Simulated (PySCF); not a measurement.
Exercise with solution: chemical shift, span and skew from a shielding tensor

Al(H)2(Me)(OH2) (CH7AlO), SMILES O.[AlH2][CH3] (of its parts, which are bonded in the computed structure), neutral, multiplicity 1. Atoms are numbered in the order given.

```xyz
10

Al     0.6607     0.0906     0.0000
H      1.4002    -0.3090     1.3684
H      1.4002    -0.3090    -1.3684
C     -0.5428     1.6494     0.0000
H     -1.1941     1.6801     0.8911
H      0.0372     2.5903     0.0000
H     -1.1941     1.6801    -0.8911
O     -0.6029    -1.5277     0.0000
H     -0.4794    -2.0921     0.7788
H     -0.4794    -2.0921    -0.7788
```
Charge 0, spin multiplicity 1.

The structure is a stationary point at B3LYP-D3(BJ)/def2-SVP.

GIAO shieldings from B3LYP/pcSseg-1 run with PySCF, non-relativistic, no solvent. The symmetric part of the tensor of C4 has the principal values 181.6, 186.3, 199.6 ppm. The same nucleus in TMS has σ = 181.3 ppm at this level (PySCF, at its B3LYP-D3(BJ)/def2-TZVP geometry).

**Question.** Work out the isotropic shielding, the ¹³C shift against TMS, the span and the skew.

**Answer.** 
σ(iso) = (σ11 + σ22 + σ33)/3 = 189.2 ppm. δ = σ(ref) − σ(iso) = 181.3 − (189.2) = -7.9 ppm.
Span Ω = σ33 − σ11 = 18.0 ppm. Skew κ = 3(σ(iso) − σ22)/Ω = 0.48. Tumbling in solution averages the tensor to δ; in a static solid the shielding alone would spread this spin-1/2 line over Ω.
